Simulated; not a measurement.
Computed with an electronic-structure code on PBE0-D4/def2-TZVP structures; ΔE is electronic, products minus reactants. CBS: MP2 limit from def2 TZ/QZ plus the TZ coupled-cluster correction, frozen cores. This one scheme is used for every species. Functionals use def2-TZVPP. For Br outer-core shells are correlated without core-valence functions, which leaves a few kJ/mol of doubt a bond. Scalar relativity is left out up to krypton. Each species was taken in one conformer, which may not be the lowest.

`BNC` + `C=C(O)Br` → `C=C(Br)OC` + `BN`  (substitution at a C–N bond)

`BNC`:

Cartesian coordinates in Å:
```
B 1.226 0.096 -0.687
N 0.358 -0.045 0.381
C -1.085 -0.051 0.332
H 0.772 0.232 -1.788
H 2.405 0.080 -0.479
H 0.736 -0.159 1.309
H -1.405 0.076 -0.702
H -1.497 -0.993 0.706
H -1.511 0.764 0.926
```

`C=C(O)Br`:

```xyz
7

C    -0.358    0.762   -0.372
C     0.162   -0.184    0.398
O     0.512   -1.429    0.042
Br    0.510    0.095    2.225
H    -0.602    1.733    0.026
H    -0.547    0.568   -1.423
H     0.323   -1.545   -0.897
```

`C=C(Br)OC`:

Z-matrix (Å, degrees):
```
C
O 1 1.420
H 1 1.088 2 106.0
H 1 1.092 2 110.8 3 119.1
H 1 1.094 2 110.5 3 -119.1
C 2 1.333 1 117.4 3 177.5
Br 6 1.917 2 115.8 1 56.4
C 6 1.323 2 123.8 1 -128.1
H 8 1.079 6 121.3 2 -173.6
H 8 1.083 6 118.9 2 5.0
```

`BN`:

Cartesian coordinates in Å:
```
B 0.182 -0.373 -0.542
N -0.187 0.384 0.557
H -0.024 -1.552 -0.531
H 0.698 0.171 -1.475
H -0.044 1.378 0.616
H -0.625 -0.007 1.374
```

```
         level  ΔE (kJ/mol)
        PBE-D4         10.3
MP2/def2-TZVPP         10.3
 MP2/CBS(def2)         10.6
CCSD/CBS(def2)         11.0
```

Task: What does CCSD(T)/CBS give? (An estimate is asked.)

Result: the program gave: +9.8 kJ/mol. The listed levels differ from it by 0.5, 0.5, 0.8, 1.2 kJ/mol.

Largest T1 diagnostic among the species: 0.012.

CCSD(T)/CBS has its own doubt, a few kJ/mol and more with outer-core shells, so smaller differences from it don't rank the levels.

Wall times of runs on species here (6 to 10 atoms): PBE-D4/def2-TZVPP single point (4 runs), 0.7 to 2.4 s each; PBE0-D4/def2-TZVPP single point (4 runs), 0.65 to 2.8 s each; PBE0-D4/def2-TZVP relaxation (4 runs), 3.3 to 33 s each; PBE0-D4/def2-TZVP vibrational analysis (3 runs), 9 to 89 s each; CCSD(T)/def2-TZVPP single point (4 runs), 2.1 s to 3.4 min each. They ran on 2 to 4 threads of Arm Neoverse V2 (where recorded). Some hosts were shared with other jobs. The program was a development build.
